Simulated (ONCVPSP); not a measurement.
# V: ONCV pseudisation with PBE, scalar-relativistic reference atom.

ONCVPSP 4.0.1 was run on this input:

```
# ATOM AND REFERENCE CONFIGURATION
# atsym  z   nc   nv     iexc    psfile
  V 23.00    5    2        4      upf
#
#   n    l    f
    1    0    2.00
    2    0    2.00
    2    1    6.00
    3    0    2.00
    3    1    6.00
    3    2    4.00
    4    0    1.00
#
# PSEUDOPOTENTIAL AND OPTIMIZATION
# lmax
    2
#
#   l,   rc,      ep,       ncon, nbas, qcut
    0    2.15    0.00    3    7    3.60
    1    1.75    0.03    4    8    4.40
    2    2.30    0.00    5    9    8.00
#
# LOCAL POTENTIAL
# lloc, lpopt,  rc(5),   dvloc0
    4    2    1.50    0.00
#
# VANDERBILT-KLEINMAN-BYLANDER PROJECTORs
# l, nproj, debl
    0    2    3.20
    1    2    0.30
    2    2    1.60
#
# MODEL CORE CHARGE
# icmod, fcfact, rcfact
    2    0.55    0.75
#
# LOG DERIVATIVE ANALYSIS
# epsh1, epsh2, depsh
   -2.00    5.00    0.02
#
# OUTPUT GRID
# rlmax, drl
    6.00    0.01
#
# TEST CONFIGURATIONS
# ncnf
    4
# nvcnf
#   n    l    f
    2
    3    2    3.00
    4    0    2.00
#
    2
    3    2    3.00
    4    0    1.00
#
    2
    3    2    3.00
    4    0    0.00
#
    2
    3    2    3.00
    4    0    1.50
#
```

Command:

```bash
oncvpsp.x < V.dat > V.out
```

Resulting log (shortened: citation, most of the input echo, consistency checks and plot data are left out):

```
[... start of the log left out ...]
         0.00001     0.00027       40.67

Calculating optimized projector #   2

 for l=   0

    Fraction of norm inside rc  0.141656
    Optimizing pswf for qcut=   3.60 a_B^-1,  ecut=   6.47 Ha
    Residual kinetic energy error=  1.77D-02 Ha

    Energy error per electron        Cutoff
         Ha          eV             Ha
         0.01000     0.27211        6.67
         0.00100     0.02721        7.71
         0.00010     0.00272       26.04
         0.00001     0.00027       49.63

   Wellstate for l =  1  n =  4
     eigenvalue =   0.0300
     asymptotic potential =   0.5300
     half-point radius =  7.0008

   Wellstate for l =  1  n =  5
     eigenvalue =   0.3300
     asymptotic potential =   0.8300
     half-point radius =  8.4210

Calculating optimized projector #   1

 for l=   1

    Fraction of norm inside rc  0.038781
    Optimizing pswf for qcut=   4.41 a_B^-1,  ecut=   9.72 Ha
    Residual kinetic energy error=  2.14D-01 Ha
 ERROR pspot:  first pseudo wave function has node,          program will stop
 ERROR pspot: try changing psp parameters for this l
```

The run stopped because the optimised pseudo-wave of the first projector has a node, so the radial equation cannot be inverted for a potential.

The run took about 0.58 s on one core of a shared server CPU.
